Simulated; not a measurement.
Q: All-electron atom: Ra72+ in [Ne] 3s2 3p4. All-electron calculation, non-relativistic Kohn-Sham, LB94 model potential, spin-polarised, spherical densities, point nucleus; open shells are filled with parallel spins first (spin-orbit coupling, left out, can overturn this in heavy ions); relativity is left out, which matters for an element this heavy. Program: a radial shooting solver on a logarithmic mesh with Libxc functionals. Some entries of the table are withheld. Estimate them.

orbital,occ.,eigenvalue (eV),<r^2> (bohr^2)
1s down,1,-97990.44,0.0003938
1s up,1,-97990.42,0.0003939
2s up,1,-21741.22,0.005920
2s down,1,-21739.89,0.005923
2p up,3,-21280.04,0.004343
2p down,3,-21273.88,0.004347
3s up,1,-9006.754,(1)
3s down,1,-8988.803,(2)
3p up,3,-8825.832,0.02845
3p down,1,-8810.505,0.02842
3d up,0,(3),(4)
3d down,0,(5),(6)
4s up,0,-4914.128,0.1042
4s down,0,-4905.999,0.1044

A: 
(1) 3s up <r^2> (bohr^2): 0.03172
(2) 3s down <r^2> (bohr^2): 0.03171
(3) 3d up eigenvalue (eV): -8553.428
(4) 3d up <r^2> (bohr^2): 0.02073
(5) 3d down eigenvalue (eV): -8547.488
(6) 3d down <r^2> (bohr^2): 0.02066

Timing: the run behind this needed 0.17 s (wall time) on one thread (processor not recorded).
